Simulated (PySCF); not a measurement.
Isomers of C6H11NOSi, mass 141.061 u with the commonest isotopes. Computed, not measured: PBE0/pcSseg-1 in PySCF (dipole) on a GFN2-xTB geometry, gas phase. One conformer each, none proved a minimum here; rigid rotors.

Question: Order these by radius of gyration √(Σ m r²/M), largest first.
A. `[N:1]#[C:2][CH2:3][C@@H:4]1[CH2:5][CH2:6][SiH2:7][O:8][CH2:9]1` with C2–C3–C4–C5 60°, C3–C4–C5–C6 168°, C4–C5–C6–Si7 54°, C5–C6–Si7–O8 -35°, C6–Si7–O8–C9 34°
B. `[O:1]=[C:2]=[N:3][SiH:4]1[CH2:5][CH2:6][CH2:7][CH2:8][CH2:9]1` with C2–N3–Si4–C5 -100°, N3–Si4–C5–C6 -158°, Si4–C5–C6–C7 57°, C5–C6–C7–C8 -70°, C6–C7–C8–C9 69°
C. `[CH3:1][O:2][SiH2:3]/[CH:4]=[CH:5]/[CH2:6][CH2:7][C:8]#[N:9]` with C1–O2–Si3–C4 180°, O2–Si3–C4–C5 3°, C4–C5–C6–C7 121°, C5–C6–C7–C8 180°
D. `[CH3:1][CH2:2][O:3][Si@H:4]1[CH2:5][C@H:6]([C:7]#[N:8])[CH2:9]1` with C1–C2–O3–Si4 -161°, C2–O3–Si4–C5 175°, O3–Si4–C5–C6 127°, Si4–C5–C6–C7 105°, C5–C6–C9–Si4 12°, O3–Si4–C9–C6 -116°
E. `[CH2:1]=[CH:2][CH2:3][C@H:4]([C:5]#[N:6])[CH2:7][O:8][SiH3:9]` with C1–C2–C3–C4 115°, C2–C3–C4–C5 59°, C3–C4–C7–O8 -65°, C4–C7–O8–Si9 158°
F. `[CH3:1][SiH2:2][O:3][CH2:4]/[CH:5]=[CH:6]/[CH2:7][C:8]#[N:9]` with C1–Si2–O3–C4 180°, Si2–O3–C4–C5 179°, O3–C4–C5–C6 -126°, C5–C6–C7–C8 120°

Answer: F (3.192 Å), C (3.064 Å), D (2.579 Å), B (2.446 Å), E (2.410 Å), A (2.244 Å).

Question: Order these by rotational constant B, smallest first.
A. `[O:1]=[C:2]=[N:3][SiH:4]1[CH2:5][CH2:6][CH2:7][CH2:8][CH2:9]1` with C2–N3–Si4–C5 -100°, N3–Si4–C5–C6 -158°, Si4–C5–C6–C7 57°, C5–C6–C7–C8 -70°, C6–C7–C8–C9 69°
B. `[CH3:1][SiH2:2][O:3][CH2:4]/[CH:5]=[CH:6]/[CH2:7][C:8]#[N:9]` with C1–Si2–O3–C4 180°, Si2–O3–C4–C5 179°, O3–C4–C5–C6 -126°, C5–C6–C7–C8 120°
C. `[CH3:1][O:2][SiH2:3]/[CH:4]=[CH:5]/[CH2:6][CH2:7][C:8]#[N:9]` with C1–O2–Si3–C4 180°, O2–Si3–C4–C5 3°, C4–C5–C6–C7 121°, C5–C6–C7–C8 180°
D. `[CH2:1]=[CH:2][CH2:3][C@H:4]([C:5]#[N:6])[CH2:7][O:8][SiH3:9]` with C1–C2–C3–C4 115°, C2–C3–C4–C5 59°, C3–C4–C7–O8 -65°, C4–C7–O8–Si9 158°
E. `[CH3:1][CH2:2][O:3][Si@H:4]1[CH2:5][C@H:6]([C:7]#[N:8])[CH2:9]1` with C1–C2–O3–Si4 -161°, C2–O3–Si4–C5 175°, O3–Si4–C5–C6 127°, Si4–C5–C6–C7 105°, C5–C6–C9–Si4 12°, O3–Si4–C9–C6 -116°
F. `[CH3:1][O:2][C@@H:3]1[C@@H:4]([SiH3:5])[C@@H:6]1[CH2:7][C:8]#[N:9]` with C1–O2–C3–C4 164°, C4–C6–C7–C8 -160°

Answer: B (368.5 MHz), C (413.3 MHz), E (573.4 MHz), A (701.3 MHz), F (817.5 MHz), D (847.9 MHz).

Question: Order these by rotational constant A, largest first.
A. `[O:1]=[C:2]=[N:3][SiH:4]1[CH2:5][CH2:6][CH2:7][CH2:8][CH2:9]1` with C2–N3–Si4–C5 -100°, N3–Si4–C5–C6 -158°, Si4–C5–C6–C7 57°, C5–C6–C7–C8 -70°, C6–C7–C8–C9 69°
B. `[N:1]#[C:2][CH2:3][C@@H:4]1[CH2:5][CH2:6][SiH2:7][O:8][CH2:9]1` with C2–C3–C4–C5 60°, C3–C4–C5–C6 168°, C4–C5–C6–Si7 54°, C5–C6–Si7–O8 -35°, C6–Si7–O8–C9 34°
C. `[CH3:1][SiH2:2][O:3][CH2:4]/[CH:5]=[CH:6]/[CH2:7][C:8]#[N:9]` with C1–Si2–O3–C4 180°, Si2–O3–C4–C5 179°, O3–C4–C5–C6 -126°, C5–C6–C7–C8 120°
D. `[CH3:1][O:2][SiH2:3]/[CH:4]=[CH:5]/[CH2:6][CH2:7][C:8]#[N:9]` with C1–O2–Si3–C4 180°, O2–Si3–C4–C5 3°, C4–C5–C6–C7 121°, C5–C6–C7–C8 180°
E. `[CH3:1][CH2:2][O:3][Si@H:4]1[CH2:5][C@H:6]([C:7]#[N:8])[CH2:9]1` with C1–C2–O3–Si4 -161°, C2–O3–Si4–C5 175°, O3–Si4–C5–C6 127°, Si4–C5–C6–C7 105°, C5–C6–C9–Si4 12°, O3–Si4–C9–C6 -116°
F. `[CH2:1]=[CH:2][CH2:3][C@H:4]([C:5]#[N:6])[CH2:7][O:8][SiH3:9]` with C1–C2–C3–C4 115°, C2–C3–C4–C5 59°, C3–C4–C7–O8 -65°, C4–C7–O8–Si9 158°
G. `[CH3:1][O:2][C@@H:3]1[C@@H:4]([SiH3:5])[C@@H:6]1[CH2:7][C:8]#[N:9]` with C1–O2–C3–C4 164°, C4–C6–C7–C8 -160°

Answer: C (6193 MHz), E (5203 MHz), D (4195 MHz), A (3324 MHz), B (2769 MHz), G (2059 MHz), F (1885 MHz).

```csv
SMILES,point group,Ia (u·Å²),Ib (u·Å²),Ic (u·Å²),κ,μa (D),μb (D),μc (D)
CO[SiH2]/C=C/CCC#N,C1,120.47,1222.80,1305.76,-0.99,4.78,0.70,0.29
C=CC[C@H](C#N)CO[SiH3],C1,268.14,596.01,773.77,-0.68,3.13,1.23,0.73
CCO[Si@H]1C[C@H](C#N)C1,C1,97.13,881.42,898.30,-1.00,4.94,0.47,1.47
C[SiH2]OC/C=C/CC#N,C1,81.61,1371.37,1421.66,-1.00,3.33,1.56,0.38
CO[C@@H]1[C@@H]([SiH3])[C@@H]1CC#N,C1,245.47,618.18,794.14,-0.75,2.62,0.43,0.82
N#CC[C@@H]1CC[SiH2]OC1,C1,182.54,594.16,643.75,-0.93,1.23,1.48,3.09
O=C=N[SiH]1CCCCC1,near Cs,152.06,720.68,815.43,-0.94,2.93,0.09,0.43
```

Timing: 7 timed runs behind this (PBE0/pcSseg-1 NMR shielding; inputs of 20 atoms) took 23 s to 2.5 min of wall time each (median 74 s), on one thread of various AMD EPYC, Arm Neoverse and Intel Xeon processors (where recorded). Some hosts were shared with other jobs.
